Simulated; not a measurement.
Gas-phase electronic energies from the program, PBE0-D4/def2-TZVP geometries. CCSD(T)/CBS is the MP2 limit (def2-TZVPP, def2-QZVPP) plus CCSD(T) − MP2 in def2-TZVPP, frozen cores. DFT in def2-TZVPP. For Ge outer-core shells are correlated without core-valence functions, which leaves a few kJ/mol of doubt a bond. Scalar relativity is left out up to krypton. One conformer a species, not always the lowest.

Consider the redistribution: `BSBS` + `CC[O][GeH3]` → `CCOBS` + `B[S][GeH3]`.

| level | ΔE (kcal/mol) |
| --- | --- |
| ωB97X-V | -21.7 |
| PBE | -22.3 |
| CCSD/def2-TZVPP | -21.7 |
| MP2/def2-QZVPP | -20.6 |

What does CCSD(T)/CBS give? (An estimate is asked.)

The calculation gave: -21.4 kcal/mol. The listed levels differ from it by -0.3, -0.9, -0.3, 0.8 kcal/mol.

Largest T1 diagnostic among the species: 0.015.

In def2-TZVPP, CCSD(T) changes the Hartree–Fock value by +1.3 kcal/mol (the triples alone add +0.3 kcal/mol) and MP2 changes it by +2.1 kcal/mol.

CCSD(T)/CBS has its own doubt, a few kJ/mol and more with outer-core shells, so smaller differences from it don't rank the levels.

Wall times of runs on species here (8 to 12 atoms): PBE0-D4/def2-TZVPP single point (4 runs), 2.8 to 3.5 s each; CCSD(T)/def2-TZVPP single point (4 runs), 35 s to 4.1 min each. They ran on 2 to 4 threads of Arm Neoverse V1 or Intel Xeon Platinum 8124M. The hosts were shared, and the program was a development build.
